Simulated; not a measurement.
Values are calculated unless marked as measured or tabulated.
Coulomb parameter of the 5f shell of neutral americium in the model configuration [Rn] 5f6 7s2 7p1, as a second difference U = [E(n + 0.5) + E(n - 0.5) - 2 E(n)] / (0.5)^2 with all orbitals relaxed. "Bare": the charge of the atom changes with n. "Screened": the 7p shell takes up the change at fixed total charge, which measures U(5f,5f) + U(7p,7p) - 2 U(5f,7p). Code: a radial shooting solver on a logarithmic mesh with Libxc functionals. Model: scalar-relativistic Kohn-Sham, LDA (Slater exchange, Perdew-Wang correlation), spin-unpolarised, spherical densities, finite nucleus; Fermi nuclear charge, rms radius 5.9048 fm.

start: configuration [Rn] 5f6 7s2 7p1; E - E(n) (eV) 0.000
bare +0.5: configuration [Rn] 5f6.5 7s2 7p1; E - E(n) (eV) -3.115
bare -0.5: configuration [Rn] 5f5.5 7s2 7p1; E - E(n) (eV) 5.818
screened +0.5: configuration [Rn] 5f6.5 7s2 7p0.5; E - E(n) (eV) -2.716
screened -0.5: configuration [Rn] 5f5.5 7s2 7p1.5; E - E(n) (eV) 4.085

U(bare) = 10.812 eV, U(screened by 7p) = 5.474 eV, against the Slater integral F0(5f,5f) = 19.643 eV with frozen orbitals. The step up makes a negative ion, whose loosely bound charge lowers the bare value.

Time and hardware: 5 timed runs behind this needed 0.14 s of wall time each, on one thread (processor not recorded).
